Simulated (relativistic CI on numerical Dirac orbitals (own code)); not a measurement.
Level scheme of At XXXVII

Computed by Dirac-Coulomb-Breit CI, separate exchange-only KLI orbitals for each configuration, model QED (radiative potential, 1s self-energy scaled to tabulated hydrogen-like ionisation energies), unscaled Slater integrals (own radial code, finite nucleus).

Configuration list (outside the closed core [Ar] 3d10): 4s2 4p6 4d10 4f3, 4s2 4p6 4d9 4f4, 4s2 4p6 4d10 4f2 5s, 4s2 4p5 4d10 4f4, 4s2 4p6 4d10 4f2 5p, 4s2 4p6 4d10 4f 5s2, 4s2 4p6 4d10 4f 5s 5p, 4s2 4p6 4d10 4f2 5d, 4s 4p6 4d10 4f4, 4s2 4p6 4d9 4f3 5s, 4s2 4p6 4d9 4f2 5s2, 4s2 4p6 4d10 4f2 6s, 4s 4p6 4d10 4f2 5s2. Levels of other configurations are missing.

The lowest level is 4s2 4p6 4d10 4f3 4I°_9/2, with 71 % of that term; Hund's rules for 4s2 4p6 4d10 4f3 give 4I° with J = 9/2, in agreement.

```
No.     Configuration  Term     J  E (cm⁻¹)    %  Lifetime (s)        jj configuration (%)
  1  4s2 4p6 4d10 4f3   4I°   9/2         0   71                              4f5/2^3 (93)
  2  4s2 4p6 4d10 4f3   4F°   3/2     51925   45                              4f5/2^3 (92)
  3  4s2 4p6 4d10 4f3   4I°  11/2     58615   91      1.49e-04          4f5/2^2 4f7/2 (97)
  4  4s2 4p6 4d10 4f3   4G°   5/2     81041   48      9.03e-03                4f5/2^3 (82)
  5  4s2 4p6 4d10 4f3   2G°   9/2     89028   35      1.83e-04          4f5/2^2 4f7/2 (91)
  6  4s2 4p6 4d10 4f3   4I°  13/2     95620   67      6.52e-04          4f5/2^2 4f7/2 (70)
  7  4s2 4p6 4d10 4f3   4F°   5/2    106374   60      3.38e-04          4f5/2^2 4f7/2 (93)
  8  4s2 4p6 4d10 4f3   4S°   3/2    107893   46      3.61e-04          4f5/2^2 4f7/2 (95)
  9  4s2 4p6 4d10 4f3   2G°   7/2    108539   52      8.90e-04          4f5/2^2 4f7/2 (97)
 10  4s2 4p6 4d10 4f3   2K°  15/2    121197   42      3.46e-03          4f5/2^2 4f7/2 (69)
 11  4s2 4p6 4d10 4f3   4G°   7/2    128403   67      2.71e-04          4f5/2^2 4f7/2 (90)
 12  4s2 4p6 4d10 4f3   2H°  11/2    146571   45      5.13e-04          4f5/2^2 4f7/2 (76)
 13  4s2 4p6 4d10 4f3   2K°  13/2    148757   63      8.78e-05          4f5/2 4f7/2^2 (72)
 14  4s2 4p6 4d10 4f3   4D°   1/2    148802   53      2.39e-04          4f5/2^2 4f7/2 (96)
 15  4s2 4p6 4d10 4f3   4D°   3/2    149645   41      3.51e-04          4f5/2^2 4f7/2 (80)
 16  4s2 4p6 4d10 4f3   4F°   9/2    151496   43      3.40e-04          4f5/2 4f7/2^2 (53)
 17  4s2 4p6 4d10 4f3   4D°   5/2    152501   41      2.09e-04          4f5/2^2 4f7/2 (90)
 18  4s2 4p6 4d10 4f3   4G°   9/2    171009   51      1.06e-04          4f5/2 4f7/2^2 (81)
 19  4s2 4p6 4d10 4f3   2L°  15/2    173558   53      1.66e-04          4f5/2 4f7/2^2 (49)
 20  4s2 4p6 4d10 4f3   2G°   7/2    174053   45      1.13e-04          4f5/2 4f7/2^2 (96)
 21  4s2 4p6 4d10 4f3   2H°  11/2    179526   75      1.87e-04          4f5/2 4f7/2^2 (69)
 22  4s2 4p6 4d10 4f3   2D°   3/2    186397   36      1.14e-04          4f5/2 4f7/2^2 (85)
 23  4s2 4p6 4d10 4f3   2D°   5/2    198658   74      1.43e-04          4f5/2 4f7/2^2 (94)
 24  4s2 4p6 4d10 4f3   2H°   9/2    207747   59      1.28e-04          4f5/2 4f7/2^2 (73)
 25  4s2 4p6 4d10 4f3   4G°  11/2    208997   51      1.85e-04          4f5/2 4f7/2^2 (89)
 26  4s2 4p6 4d10 4f3   2P°   1/2    213559   53      1.84e-04          4f5/2 4f7/2^2 (96)
 27  4s2 4p6 4d10 4f3   4D°   7/2    216169   84      2.49e-04          4f5/2 4f7/2^2 (60)
 28  4s2 4p6 4d10 4f3   2I°  13/2    219676   91      2.50e-04          4f5/2 4f7/2^2 (97)
 29  4s2 4p6 4d10 4f3   2L°  17/2    225447  100      2.78e-04         4f5/2 4f7/2^2 (100)
 30  4s2 4p6 4d10 4f3   2D°   3/2    226890   47      7.58e-05          4f5/2 4f7/2^2 (90)
 31  4s2 4p6 4d10 4f3   2F°   5/2    240263   51      5.44e-05          4f5/2 4f7/2^2 (95)
 32  4s2 4p6 4d10 4f3   2K°  15/2    240485   56      7.60e-05                4f7/2^3 (74)
 33  4s2 4p6 4d10 4f3   2G°   9/2    245399   57      8.04e-05                4f7/2^3 (80)
 34  4s2 4p6 4d10 4f3   2D°   3/2    275859   49      6.50e-05                4f7/2^3 (92)
 35  4s2 4p6 4d10 4f3   2H°  11/2    278164   57      6.80e-05                4f7/2^3 (85)
 36  4s2 4p6 4d10 4f3   2F°   7/2    279670   89      1.12e-04          4f5/2 4f7/2^2 (49)
 37  4s2 4p6 4d10 4f3   2G°   7/2    282008   81      1.84e-04          4f5/2 4f7/2^2 (67)
 38  4s2 4p6 4d10 4f3   2G°   9/2    285739   80      1.32e-04          4f5/2 4f7/2^2 (76)
 39  4s2 4p6 4d10 4f3   2D°   5/2    300757   60      6.35e-05                4f7/2^3 (73)
 40  4s2 4p6 4d10 4f3   2F°   7/2    386641   77      3.52e-05                4f7/2^3 (68)
 41  4s2 4p6 4d10 4f3   2F°   5/2    389152   96      6.30e-05          4f5/2 4f7/2^2 (76)
 42   4s2 4p6 4d9 4f4    6I   9/2   2067300   23      1.09e-09        4d5/2^5 4f5/2^4 (80)
 43   4s2 4p6 4d9 4f4    6H   7/2   2074053   28      5.06e-10        4d5/2^5 4f5/2^4 (74)
 44   4s2 4p6 4d9 4f4    6H   5/2   2091127   40      1.24e-09        4d5/2^5 4f5/2^4 (66)
 45   4s2 4p6 4d9 4f4    6I  11/2   2092316   27      1.15e-09        4d5/2^5 4f5/2^4 (49)
 46   4s2 4p6 4d9 4f4    6G   3/2   2100154   68      1.85e-09        4d5/2^5 4f5/2^4 (67)
 47   4s2 4p6 4d9 4f4    4P   1/2   2115005   32      8.19e-10        4d5/2^5 4f5/2^4 (83)
 48   4s2 4p6 4d9 4f4    6H  11/2   2118310   28      6.49e-10  4d5/2^5 4f5/2^3 4f7/2 (49)
 49   4s2 4p6 4d9 4f4    6K  13/2   2119011   27      1.94e-09  4d5/2^5 4f5/2^3 4f7/2 (58)
 50   4s2 4p6 4d9 4f4    4D   3/2   2119782   21      1.36e-09        4d5/2^5 4f5/2^4 (75)
 51   4s2 4p6 4d9 4f4    6H   9/2   2127425   22      1.02e-09  4d5/2^5 4f5/2^3 4f7/2 (69)
 52   4s2 4p6 4d9 4f4    4D   5/2   2128516   18      9.33e-10        4d5/2^5 4f5/2^4 (71)
 53   4s2 4p6 4d9 4f4    4I   9/2   2133817   29      5.58e-10  4d5/2^5 4f5/2^3 4f7/2 (73)
 54   4s2 4p6 4d9 4f4    6I  13/2   2136143   19      3.04e-09        4d5/2^5 4f5/2^4 (50)
 55   4s2 4p6 4d9 4f4    6P   3/2   2138235   37      2.82e-09  4d5/2^5 4f5/2^3 4f7/2 (83)
 56   4s2 4p6 4d9 4f4    6F   7/2   2138714   29      8.49e-10  4d5/2^5 4f5/2^3 4f7/2 (76)
 57   4s2 4p6 4d9 4f4    6F   5/2   2141120   40      8.71e-10  4d5/2^5 4f5/2^3 4f7/2 (78)
 58   4s2 4p6 4d9 4f4    6K  15/2   2143387   29      3.49e-09  4d5/2^5 4f5/2^3 4f7/2 (61)
 59   4s2 4p6 4d9 4f4    6G   7/2   2148258   27      1.33e-10  4d5/2^5 4f5/2^3 4f7/2 (81)
 60   4s2 4p6 4d9 4f4    4H   9/2   2151530   21      6.35e-10        4d5/2^5 4f5/2^4 (49)
 61   4s2 4p6 4d9 4f4    6G   5/2   2151591   41      4.98e-10  4d5/2^5 4f5/2^3 4f7/2 (77)
 62   4s2 4p6 4d9 4f4    6H  13/2   2154323   26      1.55e-09  4d5/2^5 4f5/2^3 4f7/2 (66)
 63   4s2 4p6 4d9 4f4    4K  11/2   2161574   35      4.12e-10  4d5/2^5 4f5/2^3 4f7/2 (81)
 64   4s2 4p6 4d9 4f4    6K  17/2   2162348   25      1.66e-09  4d5/2^5 4f5/2^3 4f7/2 (64)
 65   4s2 4p6 4d9 4f4    4H   7/2   2164142   40      3.96e-10  4d5/2^5 4f5/2^3 4f7/2 (83)
 66   4s2 4p6 4d9 4f4    6H  15/2   2166465   30      4.61e-09  4d5/2^5 4f5/2^3 4f7/2 (55)
 67   4s2 4p6 4d9 4f4    4D   7/2   2169087   15      6.32e-10  4d5/2^5 4f5/2^3 4f7/2 (48)
 68   4s2 4p6 4d9 4f4    6F   1/2   2170211   36      1.86e-10  4d5/2^5 4f5/2^3 4f7/2 (85)
 69   4s2 4p6 4d9 4f4    6D   7/2   2170690   28      8.98e-10  4d5/2^5 4f5/2^3 4f7/2 (78)
 70   4s2 4p6 4d9 4f4    4G  11/2   2171038   22      5.90e-10  4d5/2^5 4f5/2^3 4f7/2 (67)
```

Energies count from the lowest computed level; ° marks odd parity; lifetimes are radiative, by E1, M1, E2, M2 decay to levels of this space only; some are left blank where a channel outside the calculation adds to the decay or the decay crosses a small, uncertain gap. Filled j subshells are mostly left out of the jj labels.

The mean weight of the leading LS term, summed over parents, in these 70 levels is 48 %, and that of the leading jj configuration (from the same eigenvectors) 76 %, so jj coupling describes them better and the LS labels are nominal.

At this charge energies of transitions that change n are usually good to better than 1 %, and those within a shell (Δn = 0) to a few per cent. Terms inside the open d or f shell come out 10 to 20 % too wide with unscaled integrals.

LS names give the leading component of a level, which can be under half, so a name can repeat, a term be missing and a line seem to break the LS rules.

The calculation behind this took 4 s on one thread (processor not recorded).
